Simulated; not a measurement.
Basis-set extrapolation for CH7BN2S (`NBC(N)S`) (PBE0-D4/def2-TZVP geometry, frozen core). Multiplicity 1, RHF reference.

```json
{"": "HF", "def2-TZVPP": "-573.174698", "def2-QZVPP": "-573.194587"}
{"": "MP2 correlation", "def2-TZVPP": "-0.881091", "def2-QZVPP": "-0.944963"}
{"": "CCSD(T) correlation", "def2-TZVPP": "-0.967792", "def2-QZVPP": "not run"}
```

Energies in hartree. Use E(X) = E(∞) + A·exp(−7.88·√X) for Hartree–Fock and E(X) = E(∞) + B·X^(−2.97) for correlation, with X = 3 and 4, and add CCSD(T) minus MP2 of the smaller set to the MP2 limit.

Question: What is the CCSD(T) energy at the basis-set limit?

Answer: HF limit: -573.194587 + (-0.019889) × 0.13774 = -573.19733. MP2 limit: -0.944963 + (-0.063872) × 0.74074 = -0.99228. Higher-order term: -0.967792 − (-0.881091) = -0.08670. Total: -574.27631 hartree, 84.0 kcal/mol below CCSD(T)/def2-TZVPP.

Wall times of runs on this molecule (12 atoms): PBE0-D4/def2-TZVPP single point, 3.2 s; MP2/def2-QZVPP single point, 23 s; PBE0-D4/def2-TZVP relaxation, 43 s; CCSD(T)/def2-TZVPP single point, 2.9 min. They ran on 4 threads (processor not recorded). The program was a development build.
